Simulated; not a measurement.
Someone proposes this structure and relaxes it. [HfCl3(OH)]+, multiplicity 2.

```xyz
6

Hf     0.3446     0.0657    -0.0661
Cl     2.2788     0.9010    -0.7565
Cl     0.7874    -0.7403     2.0175
Cl    -0.0330    -1.8087    -1.2987
O     -1.2645     0.9727    -0.0058
H     -2.1133     0.6097     0.1096
```
Charge +1, spin multiplicity 2.

Method: PBE0/def2-TZVP with def2 ECPs, unrestricted.

After 13 energy evaluations the energy has fallen by 22.8 kcal/mol and the intended bonds are there, in a shape that is four-coordinate with largest angles of 117° and 117°, with a short Cl···Cl contact of 2.74 Å. The end point (Cs): minimum.

Final distances Hf1–Cl2 2.286 Å, Hf1–Cl3 2.421 Å, Hf1–Cl4 2.421 Å, Hf1–O5 1.854 Å; angles at Hf1 69, 115, 115, 116, 117, 117°.

No other multiplicity that converged ends lower. At the end point <S²> = 0.76. Spin–orbit coupling is left out, which matters for heavy atoms. Bonds are judged by distance (1.2 times the sum of covalent radii, 1.32 for bridging hydrogen, 1.5 where pieces are held stiffly; atoms across a flat four-ring of two O, N, S or halogen bridges, and doubly bridged s-block atoms, are not joined).
